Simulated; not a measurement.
Results of a calculation; reference values are marked as such.
Ionisation of the berkelium ion Bk2+, [Rn] 5f9, to Bk3+, [Rn] 5f8, under several functionals. Dirac Kohn-Sham, spin-unpolarised, spherical densities, finite nucleus; open shells are shared between the two j in proportion to 2j + 1; a radial shooting solver on a logarithmic mesh with Libxc functionals.

functional                                        E(Bk2+) (hartree)  Exc (hartree)  IE (eV)  -e(HOMO) (eV)  <r> HOMO (bohr)  IE error (eV)
LDA (Slater exchange, Perdew-Zunger correlation)        -32182.6671      -512.5619   24.585         17.057            1.250         +2.985
OLYP                                                    -32208.5079      -538.8273   24.532         16.937            1.242         +2.932
PBE                                                     -32198.3949      -528.4245   24.330         16.804            1.249         +2.730
RPBE                                                    -32199.2182      -529.2579   24.272         16.745            1.249         +2.672
exchange-only LDA                                       -32172.2980      -502.0925   22.974         15.530            1.259         +1.374
PW91                                                    -32200.8851      -530.9387   24.404         16.878            1.250         +2.804
exchange-only B88                                       -32194.4831      -524.4672   23.045         15.598            1.258         +1.445
XLYP                                                    -32201.2618      -531.2942   24.181         16.689            1.255         +2.581
exchange-only PBE                                       -32192.3168      -522.2730   23.065         15.633            1.260         +1.465

NIST Atomic Spectra Database: 21.6 eV (semi-empirical). Closest: exchange-only LDA. The Delta-SCF values span 1.61 eV, the total energies 36.21 hartree. The highest occupied level is 5f7/2. Spin polarisation and multiplet splitting are left out, so open shells lie too high by an amount that depends on their filling. Sharing an open shell by 2j + 1 raises it above the true ground level by a part of the spin-orbit splitting, which enters the differences from NIST.

Beside tabulated values, note that spin-unpolarised runs miss the spin-polarisation part of the exchange energy of open shells.

Time and hardware: 18 timed runs behind this took 0.26 to 0.3 s of wall time each (median 0.28 s), on one thread (processor not recorded).
